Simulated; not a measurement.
Results of a calculation; reference values are marked as such.
Es I, configuration [Xe] 4f14 5d10 5f11 6p6 7s2 6f2 (not the ground configuration). Level of theory: scalar-relativistic Kohn-Sham, BLYP, spin-polarised, spherical densities, finite nucleus; open shells are filled with parallel spins first (spin-orbit coupling, left out, can overturn this in heavy ions); Fermi nuclear charge, rms radius 5.85 fm (estimated from 0.836 A^(1/3) + 0.57 fm) (a radial shooting solver on a logarithmic mesh with Libxc functionals).

Normalised radial functions P(r) = r R(r), r in bohr:

```
   r/bohr * 6s up, o 6p up, + 6p down (the largest magnitude, 0.988, reaches the edge; | marks zero, & curves that meet)
0.0006063                             & *
 0.001028                             & *
 0.001743                             &  *
 0.002955                             &   *
 0.005011                             |&  *
 0.008496                             | &*
   0.0144                            *|   &
  0.02442                        *    |    &
  0.04141                        *    |  &
  0.07021                         &   |    *
    0.119                       o+    |     *
   0.2035                  *          |       &
    0.345                             &    *
    0.585                &            |         *
   0.9918  *                          |               &
    1.682          *                  |                      &
    2.851                           * |     &
    4.835                             &
    8.197                             &
     13.9                             &
    23.57                             &
```

6s up (empty): eigenvalue -77.237 eV, 5 radial nodes at r = 0.0134, 0.0561, 0.145, 0.316, 0.675 bohr, <r> = 1.25 bohr, 90 % of the charge inside 1.78 bohr. 6p up: eigenvalue -41.845 eV, 4 radial nodes at r = 0.0539, 0.153, 0.348, 0.772 bohr, <r> = 1.55 bohr, 90 % of the charge inside 2.23 bohr. 6p down: eigenvalue -40.697 eV, 4 radial nodes at r = 0.0539, 0.153, 0.348, 0.772 bohr, <r> = 1.56 bohr, 90 % of the charge inside 2.25 bohr.

The calculation behind this took 0.58 s on one thread (processor not recorded).
